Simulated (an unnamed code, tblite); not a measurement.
Forces on Al(SMe2)Me3 (C5H15AlS) at its PBE-D4/def2-SVP geometry. Total charge 0; singlet.

The xTB rows come from tblite.

GFN1-xTB (tblite), largest force 0.67 eV/Å:

```xyz
22
positions Å, forces eV/Å
Al   -0.992   -0.389   -0.192    0.132    0.172    0.029
S     0.754    1.418    0.074    0.248   -0.161    0.051
C     2.074    0.852   -1.043    0.157   -0.036   -0.136
C     1.478    1.012    1.694    0.103   -0.025    0.195
H     2.300   -0.217   -0.867    0.002    0.622   -0.129
H     2.979    1.475   -0.908   -0.484   -0.407   -0.069
H     1.689    0.979   -2.073    0.216   -0.055    0.553
H     1.708   -0.069    1.758   -0.035    0.633    0.040
H     2.388    1.619    1.865   -0.493   -0.393   -0.082
H     0.714    1.269    2.451    0.427   -0.121   -0.404
C     0.133   -2.034   -0.080    0.219   -0.631    0.054
H    -0.531   -2.928   -0.052    0.289    0.288   -0.027
H     0.761   -2.101    0.836   -0.194   -0.002   -0.427
H     0.802   -2.181   -0.957   -0.210    0.008    0.402
C    -1.665    0.130   -1.992   -0.246    0.057   -0.513
H    -2.476   -0.562   -2.312    0.264    0.293    0.069
H    -0.889    0.079   -2.787   -0.334    0.090    0.267
H    -2.099    1.153   -2.013    0.167   -0.373   -0.095
C    -2.095    0.064    1.402   -0.408    0.035    0.412
H    -3.013   -0.565    1.420    0.297    0.259    0.045
H    -2.444    1.119    1.406    0.128   -0.399    0.100
H    -1.578   -0.123    2.369   -0.247    0.145   -0.335
```

GFN2-xTB (tblite), largest force 0.68 eV/Å:

```
Al -0.475 -0.469 -0.059
S 0.301 0.160 0.052
C 0.283 -0.213 -0.354
C 0.119 -0.162 0.459
H -0.136 0.654 -0.060
H -0.565 -0.373 -0.019
H 0.220 -0.065 0.618
H -0.132 0.653 -0.080
H -0.543 -0.369 -0.167
H 0.454 -0.140 -0.460
C 0.347 -0.352 0.073
H 0.357 0.509 -0.026
H -0.177 -0.131 -0.438
H -0.227 -0.071 0.432
C -0.050 0.144 -0.384
H 0.407 0.382 0.144
H -0.422 0.100 0.214
H 0.179 -0.432 -0.136
C -0.171 0.137 0.351
H 0.465 0.340 0.011
H 0.108 -0.449 0.143
H -0.343 0.148 -0.313
```

CAM-B3LYP-D4/def2-TZVP (unnamed code), largest force 0.66 eV/Å:

```
Al -0.014 0.006 0.001
S 0.473 -0.327 0.123
C 0.095 -0.046 -0.155
C 0.024 -0.032 0.188
H -0.132 0.637 -0.079
H -0.528 -0.366 -0.069
H 0.235 -0.069 0.568
H -0.125 0.647 -0.060
H -0.527 -0.357 -0.110
H 0.444 -0.144 -0.413
C 0.160 -0.374 0.025
H 0.350 0.476 -0.021
H -0.339 0.054 -0.503
H -0.359 0.091 0.478
C -0.168 0.028 -0.321
H 0.417 0.364 0.159
H -0.399 0.035 0.425
H 0.240 -0.531 0.014
C -0.257 0.020 0.266
H 0.473 0.331 -0.001
H 0.200 -0.549 -0.002
H -0.263 0.108 -0.514
```

Wall time with 22 atoms in the input: CAM-B3LYP-D4/def2-TZVP single point in the unnamed code, 6 s on one NVIDIA H100 GPU, with 2 threads of AMD EPYC 7R13. The hosts and some GPUs were shared with other jobs. The unnamed code was a development build.
